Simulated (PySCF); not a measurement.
[Nd(CO)2]3+: one run

[Nd(CO)2]3+ (singlet in the valence; each metal's 4f electrons, 3 of them, lie in its core potential, out of spins and levels). PySCF 2.14.0, RKS PBE0, Nd lcecp-1-SVP with ECP49, C def2-SVP, O def2-SVP; non-relativistic Hamiltonian with scalar-relativistic core potentials where named; density fitting; no spin-orbit coupling. The geometry is an unrelaxed template.

```python
mol = gto.M(atom='''
Nd     0.00000     0.00000     0.00000
C      0.00000     0.00000     2.43110
O      0.00000     0.00000     3.58110
C      0.00000     0.00000    -2.43110
O      0.00000     0.00000    -3.58110''',
    basis={'Nd': 'lcecp-1-SVP', 'C': 'def2-SVP', 'O': 'def2-SVP'},
    ecp={'Nd': 'lcecp-1-SVP'},
    charge=3, spin=0)
mf = dft.RKS(mol, xc='PBE0')
mf.grids.atom_grid = (50, 194)  # f atoms: unpruned, at least (60, 302)
mf = mf.density_fit()  # fitting sets: Nd AutoAux, C def2-universal-JKFIT, O def2-universal-JKFIT
mf.conv_tol = 1e-08; mf.max_cycle = 55
mf.kernel(dm0)  # dm0: free metal ions and neutral atoms
```

Run from Python with OMP_NUM_THREADS=2; the lines above give its settings. Where DIIS fails, smearing, a level shift and second-order steps follow.
It took 2.9 s on 2 threads of Arm Neoverse V1 (shared host), peak memory 0.44 GiB.

Q: Where do the frontier levels lie, over both spins?

A: HOMO -27.34 eV, LUMO -20.37 eV. The 4f levels lie in the core potential and are missing.

Q: What are the Mulliken charges and spins?

A: 
```tsv
atom	charge (e)	spin (e)
Nd1	2.310	0.000
C2	0.080	0.000
O3	0.265	0.000
C4	0.080	0.000
O5	0.265	0.000
```
The spin of the 4f electrons in the core isn't counted.

An lcecp potential fixes the number of 4f electrons, so in runs with it no electron can move into or out of that shell.
